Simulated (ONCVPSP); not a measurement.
**Fm: one change to an ONCV potential, before and after**

- Element: Fm (Z = 100)
- Generator: ONCVPSP 4.0.1
- Type: optimised norm-conserving Vanderbilt (ONCV)
- Functional: PBE
- Relativity: fully relativistic
- Frozen core: [Xe] 4f14 5d10
- Valence charge: 22
- Reference configuration: 5f12 6s2 6p6 7s2
- Partial waves: 6s+7s: rc 1.95 bohr, ncon 3, nbas 8, qcut 6.3 1/bohr, 2 projectors; 6p: rc 2.40 bohr, ncon 5, nbas 10, qcut 5.7 1/bohr, 3 projectors, debl 1.1 Ha; d scattering state at 0.15 Ha: rc 1.90 bohr, ncon 3, nbas 6, qcut 5.9 1/bohr, 1 projector; 5f: rc 1.15 bohr, ncon 4, nbas 8, qcut 12.5 1/bohr, 2 projectors, debl 1.2 Ha
- Local potential: polynomial inside 0.95 bohr (lpopt 3, dvloc0 3 Ha)
- Core correction: Teter function, fcfact 4, rcfact 1.65

Open shells are filled in proportion to 2j + 1.

In the d channel the program set the typed energies aside and used 0.050 Ha (j = l + 1/2; the other j can differ).

Change: core correction Teter function, fcfact 4, rcfact 1.48.

Cutoffs: the cutoffs (Ha) at which the residual kinetic energy of the hardest occupied pseudo-wave falls to 1 and 0.1 mHa per electron; they do not see the model core or the augmentation charge, which bear on the density cutoff. Errors are all-electron minus pseudo energies relative to the spin-unpolarised reference configuration.

How do hardness, ghosts and transferability respond?

The potential gets neither clearly harder nor softer (71 Ha and 94 Ha → 71 Ha and 94 Ha); both files keep a bound ghost (s); of the 4 tests that both files solve, the error grows in 1 and shrinks in 3 by more than 15 % and 0.3 meV (median size 9.0 → 1.0 meV). A model core, the more so a compact one, raises the density cutoff, which this test does not measure.

```tsv
quantity	base	changed
cutoff, loose	71 Ha	71 Ha
cutoff, tight	94 Ha	94 Ha
bound ghosts	s	s
GHOST(+) flags under 300 eV	d5/2 at 13.3 eV, d3/2 at 26.4 eV, p3/2 at 76.1 eV, p1/2 at 135.8 eV	d5/2 at 13.3 eV, d3/2 at 26.4 eV, p3/2 at 76.1 eV, p1/2 at 135.8 eV
error for 5f12 6s2 6p6 7s1, meV [ΔE 6.76 eV]	+0.3	+0.7
error for 5f12 6s2 6p6 7s0, meV [ΔE 19.41 eV]	-2.0	+1.3
error for 5f11 6s2 6p6 7s0, meV [ΔE 46.23 eV]	-16	-0.5
error for 5f12 6s1 6p6 7s2, meV [ΔE 65.55 eV]	-35	-23
s: phases at 1.98 bohr within 0.05 rad from the reference energy up to (Ha; the scan ends near 5)	to the end of the scan	to the end of the scan
p3/2: phases at 2.43 bohr within 0.05 rad from the reference energy up to (Ha; the scan ends near 5)	to the end of the scan	to the end of the scan
p1/2: phases at 2.43 bohr within 0.05 rad from the reference energy up to (Ha; the scan ends near 5)	4.8	4.8
d5/2: phases at 1.93 bohr within 0.05 rad from the reference energy up to (Ha; the scan ends near 5)	0.4	0.4
d3/2: phases at 1.93 bohr within 0.05 rad from the reference energy up to (Ha; the scan ends near 5)	0.7	0.7
f7/2: phases at 1.17 bohr within 0.05 rad from the reference energy up to (Ha; the scan ends near 5)	to the end of the scan	to the end of the scan
f5/2: phases at 1.17 bohr within 0.05 rad from the reference energy up to (Ha; the scan ends near 5)	to the end of the scan	to the end of the scan
rms error of d²Exc/dni dnj with the model core, mHa	1.48	2.31
```

 A true bound ghost makes a file unfit for plane-wave use even where its test errors are small: the radial tests pick states by their node count and pass the ghost by.

Run times: of two timed runs behind this, the shorter needed 10 s of wall time and the longer 12 s, on one thread (processor not recorded).
